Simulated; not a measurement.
Reaction (redistribution): `C[Se][AlH][OH]` + `C[SiH2][GeH2][OH]` → `C[SiH2][AlH][OH]` + `C[Se][GeH2][OH]`

Gas-phase electronic energies from the program, PBE0-D4/def2-TZVP geometries. CCSD(T)/CBS is the MP2 limit (def2-TZVPP, def2-QZVPP) plus CCSD(T) − MP2 in def2-TZVPP, frozen cores. DFT in def2-TZVPP. B3LYP here is the variant with VWN-RPA as its local correlation; programs differ in this. For Ge, Se outer-core shells are correlated without core-valence functions, which leaves a few kJ/mol of doubt a bond. Scalar relativity is left out up to krypton. Each species was taken in one conformer, which may not be the lowest.

| level | ΔE (kJ/mol) | difference from CCSD(T)/CBS |
| --- | --- | --- |
| PBE-D4 | 54.6 | -7.5 |
| r2SCAN-D4 | 61.2 | -0.9 |
| PBE0-D4 | 57.1 | -5.0 |
| B3LYP-D4 | 58.4 | -3.7 |
| ωB97X-V | 57.6 | -4.5 |
| ωB97M-V | 62.8 | 0.7 |
| B2PLYP | 60.0 | -2.1 |
| PBE | 54.8 | -7.3 |
| r2SCAN | 61.3 | -0.8 |
| PBE0 | 57.3 | -4.8 |
| B3LYP | 58.7 | -3.4 |
| HF/def2-TZVPP | 60.2 | -1.9 |
| MP2/def2-TZVPP | 62.0 | -0.1 |
| SCS-MP2/def2-TZVPP | 60.1 | -2.0 |
| CCSD/def2-TZVPP | 59.2 | -2.9 |
| CCSD(T)/def2-TZVPP | 58.7 | -3.4 |
| HF/def2-QZVPP | 60.7 | -1.4 |
| MP2/def2-QZVPP | 64.1 | 2.0 |
| SCS-MP2/def2-QZVPP | 62.2 | 0.1 |
| HF/CBS(def2) | 60.7 | -1.4 |
| MP2/CBS(def2) | 65.4 | 3.3 |
| CCSD/CBS(def2) | 62.6 | 0.5 |
| CCSD(T)/CBS | 62.1 | 0 |

Largest T1 diagnostic among the species: 0.012.

CCSD(T)/CBS has its own doubt, a few kJ/mol and more with outer-core shells, so smaller differences from it don't rank the levels.

Wall-clock times of runs on species here (9 to 12 atoms): PBE-D4/def2-TZVPP single point (4 runs), 1.8 to 7.5 s each; B3LYP-D4/def2-TZVPP single point (4 runs), 3.3 to 14 s each; MP2/def2-QZVPP single point (4 runs), 14 to 60 s each; PBE0-D4/def2-TZVP vibrational analysis (2 runs), 2.4 to 5.6 min each. They ran on 2 to 4 threads of various Arm Neoverse and Intel Xeon processors. The hosts were shared with other jobs. The program was a development build.
